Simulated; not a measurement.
Reaction (ligand exchange at the Al–F bond): `[F][AlH][CH2][GeH3]` + NH₃ → `[NH2][AlH][CH2][GeH3]` + H–F

Calculated with an electronic-structure code (gas phase, PBE0-D4/def2-TZVP geometries, no zero-point term in ΔE). CCSD(T)/CBS adds triple-zeta CCSD(T) − MP2 to the extrapolated MP2 energy (def2 sets, frozen cores). This one scheme is used for every species. Functionals use def2-TZVPP. For Ge outer-core shells are correlated without core-valence functions, which leaves a few kJ/mol of doubt a bond. Scalar relativity is left out up to krypton. Each species was taken in one conformer, which may not be the lowest.

```json
{"level": "ωB97X-V", "ΔE (kJ/mol)": "96.1"}
{"level": "SCS-MP2/def2-QZVPP", "ΔE (kJ/mol)": "96.0"}
```

Q: What does CCSD(T)/CBS give? (An estimate is asked.)

A: The calculation gave: +92.6 kJ/mol. The listed levels differ from it by 3.5, 3.4 kJ/mol.

Largest T1 diagnostic among the species: 0.012.

The D4 term adds −6.6 kJ/mol with B3LYP and −3.7 kJ/mol with PBE0; it sums over pairs of atoms, weighted by their polarisabilities, and B3LYP, whose exchange is more repulsive, gets the larger term. In def2-TZVPP, CCSD(T) changes the Hartree–Fock value by −13.3 kJ/mol (the triples alone add −1.9 kJ/mol) and MP2 changes it by −13.9 kJ/mol.

CCSD(T)/CBS has its own doubt, a few kJ/mol and more with outer-core shells, so smaller differences from it don't rank the levels.

B3LYP here is the variant with VWN-RPA as its local correlation; programs differ in this.

Wall-clock times of runs on species here (2 to 12 atoms): PBE0-D4/def2-TZVPP single point (4 runs), 0.15 to 3.5 s each; CCSD(T)/def2-TZVPP single point (4 runs), 0.25 s to 3.4 min each. They ran on 2 to 4 threads of various AMD EPYC and Arm Neoverse processors (where recorded). Some hosts were shared with other jobs. The program was a development build.
